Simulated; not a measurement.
```yaml
crystal:
  periodic: [false, false, false]
  atoms:
    - {symbol: C, position_ang: [-1.955996, 0.499190, -0.251694]}
    - {symbol: O, position_ang: [-0.637988, 0.491102, 0.229287]}
    - {symbol: B, position_ang: [0.285494, -0.397302, -0.264512]}
    - {symbol: N, position_ang: [-0.009401, -1.346264, -1.267194]}
    - {symbol: O, position_ang: [1.557817, -0.365985, 0.237757]}
    - {symbol: C, position_ang: [1.900930, 0.562017, 1.239906]}
    - {symbol: H, position_ang: [-2.506114, 1.278319, 0.277422]}
    - {symbol: H, position_ang: [-2.457337, -0.459054, -0.071510]}
    - {symbol: H, position_ang: [-1.992797, 0.720315, -1.324924]}
    - {symbol: H, position_ang: [0.693629, -1.978926, -1.602079]}
    - {symbol: H, position_ang: [-0.906258, -1.451863, -1.700762]}
    - {symbol: H, position_ang: [1.763173, 1.592104, 0.897931]}
    - {symbol: H, position_ang: [1.299698, 0.419118, 2.142715]}
    - {symbol: H, position_ang: [2.952350, 0.408032, 1.486256]}
basis:
  gaussian: {orbitals: x2c-TZVPPall}
hamiltonian: {xc: {name: rPW86-PBE}}
scf: {lower_state_search: full}
output: {forces: true}
```

```sh
$ dft run in.yaml --threads 8 --pin off --events-out ev --progress --plain --max-ram 18278MiB
```

Shortened log:

```
Functional definition: rPW86-PBE
1459 factors; their error is unknown
mean field evaluation 1: about -8472.6244 eV, gradient 1.1e2 eV
mean field evaluation 2: about -8428.9516 eV, gradient 1.7e2 eV
mean field evaluation 4: about -8493.3977 eV, gradient 1.7e1 eV
mean field evaluation 8: about -8493.9005 eV, gradient 2.1e-1 eV
mean field evaluation 16: about -8493.8734 eV, gradient 8.8e-3 eV
mean field -8493.87339663 eV, -312.1440899722 hartree, gradient 2.1e-5 eV, S^2 0.000000; 0 other end points of the search recorded, 0 dependent functions left out
reference -8493.87352122 eV, -312.1440945505 hartree; 24, 24 occupied and 274, 274 virtual orbitals, 1459 factors
Total energy: -8493.87352122 eV, -312.1440945505 hartree
Relativity: scalar
Atom 0 at    -1.955996     0.499190    -0.251694 Å, force    -0.607014     0.057980    -0.170899 eV/Å
Atom 1 at    -0.637988     0.491102     0.229287 Å, force     0.274120     0.381040     0.459182 eV/Å
Atom 2 at     0.285494    -0.397302    -0.264512 Å, force    -0.040389    -0.140362    -0.144331 eV/Å
Atom 3 at    -0.009401    -1.346264    -1.267194 Å, force    -0.022832    -0.121480    -0.123525 eV/Å
Atom 4 at     1.557817    -0.365985     0.237757 Å, force     0.388145    -0.479916    -0.309295 eV/Å
Atom 5 at     1.900930     0.562017     1.239906 Å, force     0.217487     0.394317     0.452103 eV/Å
Atom 6 at    -2.506114     1.278319     0.277422 Å, force    -0.084559     0.080974     0.045102 eV/Å
Atom 7 at    -2.457337    -0.459054    -0.071510 Å, force    -0.087691    -0.105752     0.006994 eV/Å
Atom 8 at    -1.992797     0.720315    -1.324924 Å, force    -0.036407     0.023477    -0.130288 eV/Å
Atom 9 at     0.693629    -1.978926    -1.602079 Å, force     0.152292    -0.176115    -0.109451 eV/Å
Atom 10 at    -0.906258    -1.451863    -1.700762 Å, force    -0.210239    -0.053781    -0.128857 eV/Å
Atom 11 at     1.763173     1.592104     0.897931 Å, force    -0.002771     0.132145    -0.011952 eV/Å
Atom 12 at     1.299698     0.419118     2.142715 Å, force    -0.052623     0.006362     0.122284 eV/Å
Atom 13 at     2.952350     0.408032     1.486256 Å, force     0.112481     0.001112     0.042932 eV/Å
Dipole moment:    -0.289412    -0.054440    -0.158846 e Å
```

It took 4.1 s on 8 threads of an Arm Neoverse V1 on a shared host, with 0.6 GiB of host memory at the peak.
